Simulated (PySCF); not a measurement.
# Ionisation energy along the 10-electron series

Calculated with PySCF 2.14 and a two-component X2C-1e Hamiltonian (Gaussian nucleus, no Breit or QED terms), each ion in its own even-tempered basis scaled to its charge; GMP2 freezes nothing and drops the highest virtual spinors. Values in eV. NIST values: (m) measured, (s) semi-empirical, (t) theoretical.

| ion | configuration | GHF (spin-free) | GMP2 (spin-free) | GHF (screened spin-orbit) | GMP2 (screened spin-orbit) | NIST |
| --- | --- | --- | --- | --- | --- | --- |
| U⁸²⁺ | [Ne] | 26319.6 | 26321.4 | 25291.5 | 25293.2 | 25260 ± 170 (t) |
| Np⁸³⁺ | [Ne] | 26978.6 | 26980.4 | 25900.9 | 25902.7 | 25870 ± 190 (t) |
| Pu⁸⁴⁺ | [Ne] | 27647.3 | 27649.1 | 26518.2 | 26519.9 | 26480 ± 200 (t) |

Between Z = 92 and Z = 94 the GMP2 (screened spin-orbit) value grows as Z to the power 2.20.
